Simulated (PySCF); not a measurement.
Ge(H)(Cl)2(Me) (CH₄Cl₂Ge), SMILES [CH3][GeH]([Cl])[Cl]. Atoms are numbered in the order given.

```xyz
8

Ge     0.3708    -0.2862     0.0000
C     -0.5507    -1.9816     0.0000
Cl    -0.2434     0.8320     1.7401
Cl    -0.2434     0.8320    -1.7401
H      1.9027    -0.3313     0.0000
H     -0.2777    -2.5536     0.8982
H     -0.2777    -2.5536    -0.8982
H     -1.6345    -1.8021     0.0000
```

Geometry: PBE0-D3(BJ)/def2-SVP.

These are PBE/def2-TZVP (PySCF) values and carry that method's errors.

ESP charges are fitted to the potential on shells at 1.4 to 2.0 van der Waals radii. Atomic charges (e):

| atom | ESP fit | IAO | meta-Löwdin | Löwdin |
|---|---|---|---|---|
| Ge1 | 0.36 | 0.84 | 0.74 | -0.08 |
| C2 | ? | -0.69 | -0.56 | -0.50 |
| Cl3 | ? | -0.30 | -0.29 | 0.11 |
| Cl4 | ? | -0.30 | -0.29 | 0.11 |
| H5 | ? | -0.07 | -0.05 | -0.04 |
| H6 | 0.19 | 0.17 | 0.15 | 0.14 |
| H7 | 0.19 | 0.17 | 0.15 | 0.14 |
| H8 | 0.19 | 0.18 | 0.15 | 0.14 |

Task: Complete the blanks. (An estimate is asked for; the answer gives what the named calculation found.)

Result: 
- C2, ESP fit: -0.58
- Cl3, ESP fit: -0.17
- Cl4, ESP fit: -0.17
- H5, ESP fit: 0.00
